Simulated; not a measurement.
These are the eigenvalues of the occupied orbitals of an atom or ion with whole-number occupations (hartree). Calculated with a radial shooting solver on a logarithmic mesh with Libxc functionals: non-relativistic Kohn-Sham, r2SCAN, spin-polarised, spherical densities, point nucleus; meta-GGA in the generalised Kohn-Sham scheme.

| orbital | eigenvalue |
|---|---|
| 1s | -3210.219 |
| 2s | -548.5258 |
| 2p | -529.0386 |
| 3s | -134.2164 |
| 3p | -124.8594 |
| 3d | -107.4164 |
| 4s | -31.73838 |
| 4p | -27.51152 |
| 4d | -19.69204 |
| 4f | -9.02905 |
| 5s | -6.03354 |
| 5p | -4.51428 |
| 5d | -1.95047 |
| 6s | -0.64088 |
| 6p | -0.29944 |

Which element is it, and in what charge state? The configuration may be excited. Open shells, if any, are filled with parallel spins first.

Answer. Z = 86, radon, charge 0: Rn in [Rn]. The list shows which subshells hold electrons but not how many an open one holds; the 1s level, -3210.2 hartree, gives Z - s = 80.1 by -(Z - s)^2/2, which with screening narrows Z to a few neighbours, and the depths of the outer levels then fix element, charge and occupations together.

Time and hardware: the run behind this took 0.14 s (wall time) on one thread (processor not recorded).
